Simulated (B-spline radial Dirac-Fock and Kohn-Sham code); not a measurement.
## Photoelectron lines of Bh⁷⁺ at 5580 eV

System: the Bh⁷⁺ ion, [Rn] 5f14 (predicted ground configuration).

The computed values come from a radial finite-basis atomic code: a relativistic central-field model (Hartree-Slater potential of the initial state, Latter tail, multipole expansion of the photon field, Dirac-Fock thresholds). The asymmetry parameter β is from the dipole term alone. Kinetic energies are from the vacuum level.

The last column is dσ/dΩ = σ/(4π) · [1 + β P₂(cos θ)] at θ = 0° from the polarisation vector of linearly polarised light.

```tsv
subshell	electrons	binding (eV)	kinetic (eV)	σ (kb)	β	dσ/dΩ (kb/sr)
3d5/2	6	5534.4	45.59	159	0.38	17.4
4s	2	2635.1	2944.9	4.96	1.32	0.916
4p1/2	2	2405.0	3175.0	5.85	1.51	1.17
4p3/2	4	1843.0	3737.0	18.8	1.44	3.65
4d3/2	4	1487.2	4092.8	21.6	1.28	3.92
4d5/2	6	1392.0	4188.0	28.9	1.38	5.47
4f5/2	6	923.0	4657.0	12.6	1.08	2.09
4f7/2	8	896.3	4683.7	15.3	1.05	2.49
5s	2	728.6	4851.4	1.66	1.42	0.320
5p1/2	2	628.1	4951.9	1.90	1.66	0.403
5p3/2	4	476.3	5103.7	5.24	1.55	1.06
5d3/2	4	328.6	5251.4	4.94	1.39	0.939
5d5/2	6	306.2	5273.8	6.48	1.43	1.25
5f5/2	6	133.7	5446.3	2.04	1.10	0.341
5f7/2	8	129.7	5450.3	2.44	1.06	0.399
6s	2	196.3	5383.7	0.399	1.44	0.0774
6p1/2	2	159.4	5420.6	0.413	1.69	0.0883
6p3/2	4	127.7	5452.3	1.03	1.57	0.212
```

Branching ratios of the spin-orbit partners (statistical value in brackets): 4p 3.22 (2.00), 4d 1.34 (1.50), 4f 1.21 (1.33), 5p 2.75 (2.00), 5d 1.31 (1.50), 5f 1.19 (1.33), 6p 2.50 (2.00).

Run: 4.3 s of CPU time on 1 thread of Intel(R) Xeon(R) Platinum 8488C (shared host), peak memory 0.41 GiB.
